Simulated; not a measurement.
The gradient vanishes at this geometry of C6H6S (connected as in thiepine, S1C=CC=CC=C1). The bond lengths do not follow that drawing: both C–S bonds are short and the C=C bonds are C3=C4 and C5=C6 (atoms numbered as listed), so this is a bond-shifted, ylide-like form, not ordinary thiepine made flat.

```xyz
13

S      0.0000    -2.0750     0.0000
C      1.3836    -1.2264     0.0000
C      1.6126     0.2177     0.0000
C      0.7454     1.2297     0.0000
C     -0.7454     1.2297     0.0000
C     -1.6126     0.2177     0.0000
C     -1.3836    -1.2264     0.0000
H      2.2379    -1.8903     0.0000
H      2.6657     0.4831     0.0000
H      1.1801     2.2237     0.0000
H     -1.1801     2.2237     0.0000
H     -2.6657     0.4831     0.0000
H     -2.2379    -1.8903     0.0000
```
Charge 0, spin multiplicity 1.

Minimum or saddle, according to PBE0-D3(BJ)/def2-TZVP, restricted?

First-order saddle, 130i cm⁻¹. Harmonic wavenumbers (cm⁻¹): 130i, 242, 361, 372, 373, 468, 581, 676, 703, 712, 765, 834, 842, 854, 887, 974, 985, 1110, 1126, 1265, 1278, 1314, 1405, 1423, 1441, 1698, 1762, 3161, 3168, 3184, 3197, 3225, 3226. The lowest imaginary mode moves mainly H11, H10, H8, H13, H9. Stepping along it and relaxing lowers the energy by 2.43 kcal/mol: the bonds are kept (that point against this one: another conformation, C–C–C–C torsions 12/47° against 0°), and the point group is then C2 (minimum). The finite-difference Hessian keeps the D3 coordination weights fixed. Another start of this set ends 35.5 kcal/mol lower than the final point (same bonds; that end against this one: C–S 1.76 against 1.63 Å; C–C 1.34/1.35/1.44 against 1.33/1.46/1.48 Å; sorted bond angles differing by up to 16°; C–C–S–C torsions 61° against 25°; Cs). That lower end is ordinary boat-shaped thiepine, with its double bonds as drawn. The C2 minimum keeps the shifted bonding, so the gap is not one between two conformers.
